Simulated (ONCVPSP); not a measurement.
**Configuration tests for Fr (Z = 87) (ONCV)**

ONCVPSP 4.0.1 input, shortened (lines: element, Z, core and valence counts, functional; n l f; lmax; l rc ep ncon nbas qcut; lloc lpopt rc5 dvloc0; l nproj debl; icmod fcfact rcfact), PBE, scalar-relativistic:

```
  Fr 87.00   14    3        4      upf
    1    0    2.00
    2    0    2.00
    2    1    6.00
    3    0    2.00
    3    1    6.00
    3    2   10.00
    4    0    2.00
    4    1    6.00
    4    2   10.00
    4    3   14.00
    5    0    2.00
    5    1    6.00
    5    2   10.00
    6    0    2.00
    6    1    6.00
    7    0    0.75
    7    1    0.25
    3
    0    4.00    0.00    5    9    1.40
    1    4.00    0.00    4    8    3.00
    2    3.85    0.31    4    8    2.60
    3    3.20    0.03    3    8    4.00
    4    4    2.45    0.00
    0    1    3.70
    1    2    2.30
    2    1    0.70
    3    2    3.90
    0    0.00    0.00
```

In the d channel the program set the typed energies aside and used 0.050 Ha.

Energies are relative to the spin-unpolarised reference configuration 6p6 7s0.75 7p0.25; without spin polarisation the order of configurations can differ from experiment. Not all tests gave a result: 1 of 4 tests not solved or not reliable.

```tsv
valence configuration	charge	ΔE all-electron (eV)	error AE − PS (meV)
6p6 7s1 7p0	0	-0.393	+0.1
6p6 7s0 7p0	+1	3.642	+4.5
6p6 7s0.5 7p0	+0.5	1.141	+0.6
```

Levels in the configuration 6p6 7s0.5 7p0:

```tsv
level	all-electron (eV)	pseudo (eV)
6p	-14.661	-14.652
7s	-4.006	-4.001
```

Note: ghosts flagged at negative energy: s at -21.7 eV; no localised positive-energy state flagged. A true bound ghost makes a file unfit for plane-wave use.

The ONCVPSP run behind this needed 4.3 s of wall time on one thread (processor not recorded).
